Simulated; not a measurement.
Ts I, configuration [Rn] 5f14 6d10 7s1.5 7p5.5 (fractional occupations, a model configuration).

Calculated with a radial shooting solver on a logarithmic mesh with Libxc functionals: scalar-relativistic Kohn-Sham, XLYP, spin-polarised, spherical densities, finite nucleus; open shells are filled with parallel spins first (spin-orbit coupling, left out, can overturn this in heavy ions); Fermi nuclear charge, rms radius 6.13 fm (estimated from 0.836 A^(1/3) + 0.57 fm).

Energy parts (eV):
| part | energy |
|---|---|
| total | -1439274.42 |
| kinetic | 1989288.89 |
| electron-nucleus | -3910564.89 |
| Hartree | 502337.92 |
| exchange-correlation | -20336.34 |

Orbitals (lengths in bohr, moments of r in powers of bohr; r(max) is where P^2 peaks):
\begin{tabular}{lrrrrr}
orbital & occ. & eigenvalue (eV) & <r> & <r^4> & r(max) \\ \hline
1s up & 1 & -217304.2 & 0.008966 & 4.631e-08 & 0.004617 \\
1s down & 1 & -217304.1 & 0.008966 & 4.631e-08 & 0.004617 \\
2s up & 1 & -45281.22 & 0.03774 & 5.445e-06 & 0.03127 \\
2s down & 1 & -45281.21 & 0.03774 & 5.445e-06 & 0.03127 \\
2p up & 3 & -32826.85 & 0.03920 & 7.363e-06 & 0.02996 \\
2p down & 3 & -32826.83 & 0.03920 & 7.363e-06 & 0.02996 \\
3s up & 1 & -12280.35 & 0.09922 & 0.0001966 & 0.09149 \\
3s down & 1 & -12280.33 & 0.09922 & 0.0001966 & 0.09149 \\
3p up & 3 & -8979.580 & 0.1105 & 0.0003174 & 0.1018 \\
3p down & 3 & -8979.567 & 0.1105 & 0.0003174 & 0.1018 \\
3d up & 5 & -7163.646 & 0.1026 & 0.0002611 & 0.08482 \\
3d down & 5 & -7163.634 & 0.1026 & 0.0002611 & 0.08482 \\
4s up & 1 & -3599.524 & 0.2115 & 0.003645 & 0.2033 \\
4s down & 1 & -3599.506 & 0.2115 & 0.003645 & 0.2033 \\
4p up & 3 & -2534.002 & 0.2416 & 0.006332 & 0.2319 \\
4p down & 3 & -2533.983 & 0.2416 & 0.006332 & 0.2319 \\
4d up & 5 & -1844.819 & 0.2499 & 0.007743 & 0.2351 \\
4d down & 5 & -1844.799 & 0.2499 & 0.007743 & 0.2351 \\
4f up & 7 & -1229.656 & 0.2361 & 0.006835 & 0.1973 \\
4f down & 7 & -1229.636 & 0.2361 & 0.006835 & 0.1973 \\
5s up & 1 & -986.1358 & 0.4141 & 0.05081 & 0.4030 \\
5s down & 1 & -986.1073 & 0.4141 & 0.05081 & 0.4030 \\
5p up & 3 & -627.1555 & 0.4853 & 0.09752 & 0.4683 \\
5p down & 3 & -627.1254 & 0.4853 & 0.09751 & 0.4683 \\
5d up & 5 & -371.5130 & 0.5439 & 0.1620 & 0.5136 \\
5d down & 5 & -371.4741 & 0.5439 & 0.1620 & 0.5135 \\
6s up & 1 & -207.0895 & 0.8214 & 0.7783 & 0.7830 \\
6s down & 1 & -207.0244 & 0.8213 & 0.7778 & 0.7830 \\
5f up & 7 & -141.0517 & 0.6251 & 0.3245 & 0.5554 \\
5f down & 7 & -141.0038 & 0.6251 & 0.3243 & 0.5554 \\
6p up & 3 & -104.0385 & 1.024 & 1.939 & 0.9537 \\
6p down & 3 & -103.9408 & 1.023 & 1.932 & 0.9536 \\
6d up & 5 & -32.0808 & 1.347 & 6.558 & 1.179 \\
6d down & 5 & -31.8288 & 1.344 & 6.493 & 1.178 \\
7s up & 1 & -25.3649 & 1.860 & 21.87 & 1.671 \\
7s down & 0.5 & -24.8904 & 1.860 & 21.95 & 1.668 \\
7p up & 3 & -6.5685 & 2.810 & 133.5 & 2.344 \\
7p down & 2.5 & -6.1853 & 2.845 & 142.7 & 2.355 \\
\end{tabular}

The highest occupied level is 7p down at -6.185 eV. Spin moment in Bohr magnetons: 1. The electron density at the nucleus is 6.522e+07 e/bohr^3 (large components only).

Cost: the calculation behind this needed 0.56 s of wall time on one thread (processor not recorded).
